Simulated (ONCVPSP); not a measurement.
# PBE ONCV dataset for Bi, scalar-relativistic all-electron reference.

```
Element                 : Bi
Generator               : ONCVPSP 4.0.1
Type                    : optimised norm-conserving Vanderbilt (ONCV)
Functional              : PBE
Relativity              : scalar-relativistic
Frozen core             : [Xe] 4f14
Valence charge          : 15
Reference configuration : 5d10 6s2 6p3
Partial waves           : 6s: rc 2.00 bohr, ncon 4, nbas 7, qcut 3.5 1/bohr, 2 projectors, debl 3.7 Ha; 6p: rc 2.20 bohr, ncon 3, nbas 7, qcut 3 1/bohr, 3 projectors, debl 2.7 Ha; 5d: rc 1.25 bohr, ncon 4, nbas 7, qcut 7 1/bohr, local
Local potential         : the d channel
Core correction         : polynomial model core, fcfact 0.5
```

(1) Does the generator finish with these settings?

Results:

(1) No. ONCVPSP 4.0.1 stopped with "ERROR pspot: first pseudo wave function has node, program will stop": the optimised pseudo-wave of the first projector has a node, so the radial equation cannot be inverted for a potential. It happened in the s channel.

Timing: the ONCVPSP run behind this lasted 0.47 s of wall time on one thread (processor not recorded).
